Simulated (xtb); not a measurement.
xtb input (GFN2-xTB):

```bash
xtb mol.xyz --gfn 2 --sp --chrg 1 --uhf 0
```
mol.xyz:
```
5

F      1.00312475    -0.21259832     1.66046507
C      0.82365139    -0.30798279     0.44756352
C     -0.29770210     0.08564303    -0.33800353
F     -0.23531034     1.15498915    -1.00873377
F     -1.11844727    -0.79416432    -0.72477130
```

Output:

```
-----------------------------------------------------------
     |                   =====================                   |
     |                           x T B                           |
     |                   =====================                   |
     |                         S. Grimme                         |
     |          Mulliken Center for Theoretical Chemistry        |
     |                    University of Bonn                     |
      -----------------------------------------------------------

   xtb is free software: you can redistribute it and/or modify it under
   the terms of the GNU Lesser General Public License as published by
   the Free Software Foundation, either version 3 of the License, or
   (at your option) any later version.

   xtb is distributed in the hope that it will be useful,
   but WITHOUT ANY WARRANTY; without even the implied warranty of
   MERCHANTABILITY or FITNESS FOR A PARTICULAR PURPOSE.  See the
   GNU Lesser General Public License for more details.

   Cite this work as:
   * C. Bannwarth, E. Caldeweyher, S. Ehlert, A. Hansen, P. Pracht,
     J. Seibert, S. Spicher, S. Grimme, WIREs Comput. Mol. Sci., 2020, 11,
     e01493. DOI: 10.1002/wcms.1493

   for GFN2-xTB:
   * C. Bannwarth, S. Ehlert and S. Grimme., J. Chem. Theory Comput., 2019,
     15, 1652-1671. DOI: 10.1021/acs.jctc.8b01176
   for GFN1-xTB:
   * S. Grimme, C. Bannwarth, P. Shushkov, J. Chem. Theory Comput., 2017,
     13, 1989-2009. DOI: 10.1021/acs.jctc.7b00118
   for GFN0-xTB:
   * P. Pracht, E. Caldeweyher, S. Ehlert, S. Grimme, ChemRxiv, 2019, preprint.
     DOI: 10.26434/chemrxiv.8326202.v1
   for GFN-FF:
   * S. Spicher and S. Grimme, Angew. Chem. Int. Ed., 2020, 59, 15665-15673.
     DOI: 10.1002/anie.202004239

   for ALPB and GBSA implicit solvation:
   * S. Ehlert, M. Stahn, S. Spicher, S. Grimme, J. Chem. Theory Comput.,
     2021, 17, 4250-4261. DOI: 10.1021/acs.jctc.1c00471

   for ddCOSMO and CPCM-X implicit solvation:
   * M. Stahn, S. Ehlert, S. Grimme, J. Phys. Chem. A,
     2023, XX, XXXX-XXXX. DOI: 10.1021/acs.jpca.3c04382

   for DFT-D4:
   * E. Caldeweyher, C. Bannwarth and S. Grimme, J. Chem. Phys., 2017,
     147, 034112. DOI: 10.1063/1.4993215
   * E. Caldeweyher, S. Ehlert, A. Hansen, H. Neugebauer, S. Spicher,
     C. Bannwarth and S. Grimme, J. Chem. Phys., 2019, 150, 154122.
     DOI: 10.1063/1.5090222
   * E. Caldeweyher, J.-M. Mewes, S. Ehlert and S. Grimme, Phys. Chem. Chem. Phys.
     2020, 22, 8499-8512. DOI: 10.1039/D0CP00502A

   for sTDA-xTB:
   * S. Grimme and C. Bannwarth, J. Chem. Phys., 2016, 145, 054103.
     DOI: 10.1063/1.4959605

   in the mass-spec context:
   * V. Asgeirsson, C. Bauer and S. Grimme, Chem. Sci., 2017, 8, 4879.
[...]
        20                          0.1052032               2.8627
      -------------------------------------------------------------
                  HL-Gap            0.0543932 Eh            1.4801 eV
             Fermi-level           -0.7351755 Eh          -20.0051 eV

 SCC (total)                   0 d,  0 h,  0 min,  0.006 sec
 SCC setup                      ...        0 min,  0.000 sec (  3.232%)
 Dispersion                     ...        0 min,  0.000 sec (  2.057%)
 classical contributions        ...        0 min,  0.000 sec (  0.592%)
 integral evaluation            ...        0 min,  0.001 sec ( 14.643%)
 iterations                     ...        0 min,  0.003 sec ( 51.218%)
 molecular gradient             ...        0 min,  0.001 sec ( 24.039%)
 printout                       ...        0 min,  0.000 sec (  3.810%)

         :::::::::::::::::::::::::::::::::::::::::::::::::::::
         ::                     SUMMARY                     ::
         :::::::::::::::::::::::::::::::::::::::::::::::::::::
         :: total energy             -17.757407269719 Eh    ::
         :: gradient norm              0.050549363226 Eh/a0 ::
         :: HOMO-LUMO gap              1.480113419738 eV    ::
         ::.................................................::
         :: SCC energy               -17.852055785806 Eh    ::
         :: -> isotropic ES            0.186676368246 Eh    ::
         :: -> anisotropic ES          0.006394913170 Eh    ::
         :: -> anisotropic XC         -0.008560427263 Eh    ::
         :: -> dispersion             -0.001483968186 Eh    ::
         :: repulsion energy           0.094648516087 Eh    ::
         :: add. restraining           0.000000000000 Eh    ::
         :: total charge               1.000000000000 e     ::
         :::::::::::::::::::::::::::::::::::::::::::::::::::::

           -------------------------------------------------
          |                Property Printout                |
           -------------------------------------------------

    * Orbital Energies and Occupations

         #    Occupation            Energy/Eh            Energy/eV
      -------------------------------------------------------------
         1        2.0000           -1.2210143             -33.2255
         2        2.0000           -1.1911274             -32.4122
         3        2.0000           -1.1843332             -32.2273
         4        2.0000           -1.0302697             -28.0351
         5        2.0000           -0.9647827             -26.2531
         6        2.0000           -0.9399389             -25.5770
         7        2.0000           -0.9373298             -25.5060
         8        2.0000           -0.9362345             -25.4762
         9        2.0000           -0.9122351             -24.8232
        10        2.0000           -0.9050652             -24.6281
        11        2.0000           -0.8478664             -23.0716
        12        2.0000           -0.8411429             -22.8887
        13        2.0000           -0.8374703             -22.7887
        14        2.0000           -0.7623721             -20.7452 (HOMO)
        15                         -0.7079790             -19.2651 (LUMO)
Note: The following floating-point exceptions are signalling: IEEE_DENORMAL
normal termination of xtb
        16                         -0.6319245             -17.1955
        17                         -0.2257557              -6.1431
        18                         -0.0126211              -0.3434
        19                          0.0160933               0.4379
        20                          0.1052032               2.8627
      -------------------------------------------------------------
                  HL-Gap            0.0543932 Eh            1.4801 eV
             Fermi-level           -0.7351755 Eh          -20.0051 eV

     #   Z          covCN         q      C6AA      α(0)
     1   9 F        0.786     0.212     7.743     3.287
     2   6 C        1.771     0.262    25.205     8.117
     3   6 C        2.550     0.416    20.055     7.320
     4   9 F        0.790     0.055     8.907     3.525
     5   9 F        0.790     0.055     8.907     3.525

 Mol. C6AA /au·bohr⁶  :        326.552211
 Mol. C8AA /au·bohr⁸  :       7473.487254
 Mol. α(0) /au        :         25.774046

Wiberg/Mayer (AO) data.
largest (>0.10) Wiberg bond orders for each atom

 ---------------------------------------------------------------------------
     #   Z sym  total        # sym  WBO       # sym  WBO       # sym  WBO
 ---------------------------------------------------------------------------
     1   9 F    1.744 --     2 C    1.606
     2   6 C    3.291 --     1 F    1.606     3 C    1.395     5 F    0.145
                             4 F    0.145
     3   6 C    3.856 --     2 C    1.395     4 F    1.193     5 F    1.193
     4   9 F    1.475 --     3 C    1.193     2 C    0.145     5 F    0.104
     5   9 F    1.475 --     3 C    1.193     2 C    0.145     4 F    0.104
 ---------------------------------------------------------------------------

Topologies differ in total number of bonds
Writing topology from bond orders to xtbtopo.mol

molecular dipole:
                 x           y           z       tot (Debye)
 q only:        0.434      -0.132       0.440
   full:        0.380      -0.086       0.593       1.803
molecular quadrupole (traceless):
                xx          xy          yy          xz          yz          zz
 q only:        0.151      -0.472      -1.745       2.941      -0.833       1.594
  q+dip:        0.590      -1.180      -2.434       2.720      -0.543       1.843
   full:        0.235      -0.576      -1.543       2.149      -0.531       1.308

           -------------------------------------------------
          | TOTAL ENERGY              -17.757407269719 Eh   |
          | GRADIENT NORM               0.050549363226 Eh/α |
          | HOMO-LUMO GAP               1.480113419738 eV   |
           -------------------------------------------------

------------------------------------------------------------------------
------------------------------------------------------------------------
 total:
 SCF:
```
